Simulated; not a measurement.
Reaction (substitution at a C–C bond): `FC/C=C(/F)C(F)F` + `OB[SiH3]` → `FCOB[SiH3]` + `C=C(F)C(F)F`

Gas-phase electronic energies from the program, PBE0-D4/def2-TZVP geometries. CCSD(T)/CBS adds triple-zeta CCSD(T) − MP2 to the extrapolated MP2 energy (def2 sets, frozen cores). DFT in def2-TZVPP. HSE06 is defined as in plane-wave codes. One conformer a species, not always the lowest.

`FC/C=C(/F)C(F)F`:

```xyz
12

F     1.117    0.553    1.503
C     0.377   -0.607    1.557
C    -0.416   -0.877    0.331
C    -0.520   -0.185   -0.791
F    -1.312   -0.644   -1.767
C     0.137    1.101   -1.182
F     0.874    0.906   -2.304
F    -0.815    2.018   -1.485
H     1.070   -1.436    1.738
H    -0.293   -0.534    2.421
H    -0.999   -1.794    0.380
H     0.780    1.499   -0.400
```

`OB[SiH3]`:

```xyz
8

O    -1.379   -1.148    0.377
B    -0.387   -0.295    0.710
Si    0.716    0.570   -0.754
H    -1.848   -1.509    1.135
H    -0.177   -0.063    1.875
H     2.156    0.228   -0.564
H     0.606    2.055   -0.653
H     0.313    0.162   -2.127
```

`FCOB[SiH3]`:

```xyz
11

F     0.999    1.669    0.821
C     0.130    0.863    1.500
O     0.507   -0.466    1.343
B     0.377   -1.112    0.157
Si   -0.396   -0.342   -1.559
H    -0.873    1.041    1.100
H     0.194    1.105    2.562
H     0.786   -2.239    0.167
H     0.729   -0.116   -2.510
H    -1.314   -1.342   -2.172
H    -1.140    0.940   -1.409
```

`C=C(F)C(F)F`:

Cartesian coordinates in Å:
```
C 0.064 0.061 1.417
C 0.265 0.433 0.171
F 0.904 1.563 -0.146
C -0.141 -0.307 -1.067
F -0.712 -1.485 -0.745
F -1.047 0.423 -1.762
H -0.454 -0.865 1.618
H 0.408 0.672 2.241
H 0.713 -0.496 -1.728
```

| level | ΔE (eV) |
| --- | --- |
| PBE-D4 | 0.21 |
| r2SCAN-D4 | 0.17 |
| r2SCANh-D4 | 0.17 |
| HSE06 | 0.21 |
| LC-ωPBE | 0.19 |
| CCSD(T)/def2-SVP | 0.16 |
| MP2/def2-TZVPP | 0.20 |
| MP2/def2-QZVPP | 0.21 |

(1) What does CCSD(T)/CBS give? (An estimate is asked.)

Largest T1 diagnostic among the species: 0.014.

Results:

(1) The program gave: +0.18 eV. The listed levels differ from it by 0.03, -0.01, -0.01, 0.03, 0.01, -0.02, 0.02, 0.03 eV.

Leaving LDA and LC-ωPBE aside and taking each functional with its dispersion term where it has one, the values, not all of them listed here, spread over 0.07 eV, from BHLYP-D4 to PBE-D4. In def2-TZVPP, CCSD(T) changes the Hartree–Fock value by +0.08 eV (the triples alone add +0.00 eV) and MP2 changes it by +0.12 eV.

CCSD(T)/CBS has its own doubt, a few kJ/mol and more with outer-core shells, so smaller differences from it don't rank the levels.

Wall-clock times of runs on species here (8 to 12 atoms): PBE-D4/def2-TZVPP single point (4 runs), 1.8 to 2.4 s each; LC-wPBE/def2-TZVPP single point (4 runs), 1.9 to 3.7 s each; r2SCANh-D4/def2-TZVPP single point (4 runs), 2.6 to 4.8 s each; CCSD(T)/def2-SVP single point (4 runs), 1.1 to 18 s each; PBE0-D4/def2-TZVP relaxation (4 runs), 19 to 61 s each; CCSD(T)/def2-TZVPP single point (4 runs), 23 s to 10 min each. They ran on 2 to 8 threads of Arm Neoverse V1 or virtual AMD Turin. The hosts were shared, and the program was a development build.
